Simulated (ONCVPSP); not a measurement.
## beryllium (Be): what ONCVPSP 4.0.1 does with a changed input

Command:

```bash
oncvpsp.x < Be.dat > Be.out
```

Input:

```
# ATOM AND REFERENCE CONFIGURATION
# atsym  z   nc   nv     iexc    psfile
  Be 4.00    1    2  -001012      upf
#
#   n    l    f
    1    0    2.00
    2    0    1.00
    2    1    1.00
#
# PSEUDOPOTENTIAL AND OPTIMIZATION
# lmax
    2
#
#   l,   rc,      ep,       ncon, nbas, qcut
    0    0.65    0.00    4    7   23.60
    1    3.65    0.00    4    8    4.30
    2    3.80    0.32    4    7    2.60
#
# LOCAL POTENTIAL
# lloc, lpopt,  rc(5),   dvloc0
    4    5    0.45    3.00
#
# VANDERBILT-KLEINMAN-BYLANDER PROJECTORs
# l, nproj, debl
    0    2    1.30
    1    2    1.20
    2    2    0.80
#
# MODEL CORE CHARGE
# icmod, fcfact, rcfact
    0    0.00    0.00
#
# LOG DERIVATIVE ANALYSIS
# epsh1, epsh2, depsh
   -5.00    5.00    0.04
#
# OUTPUT GRID
# rlmax, drl
    6.00    0.01
#
# TEST CONFIGURATIONS
# ncnf
    4
# nvcnf
#   n    l    f
    3
    1    0    2.00
    2    0    2.00
    2    1    0.00
#
    3
    1    0    2.00
    2    0    1.00
    2    1    0.00
#
    3
    1    0    2.00
    2    0    0.00
    2    1    0.00
#
    3
    1    0    1.00
    2    0    2.00
    2    1    0.00
#
```

This is an input that runs to its end, with one change: 1 shell moved into the core by nc and nv alone. The unchanged file is no sound one. Note: ghosts flagged at negative energy: p at -101.7 eV, d at -347.9 eV; no localised positive-energy state flagged. A true bound ghost makes a file unfit for plane-wave use.

How does the run end?

The program refuses the input: "test_data: negative ion, test configuration 1".

```
ONCVPSP  (Optimized Norm-Conservinng Vanderbilt PSeudopotential)
scalar-relativistic version 4.0.1

test_data: negative ion, test configuration   1
test_data: negative ion, test configuration   2
test_data: negative ion, test configuration   4
ERROR: test_data found   3 ERROR; stopping
```
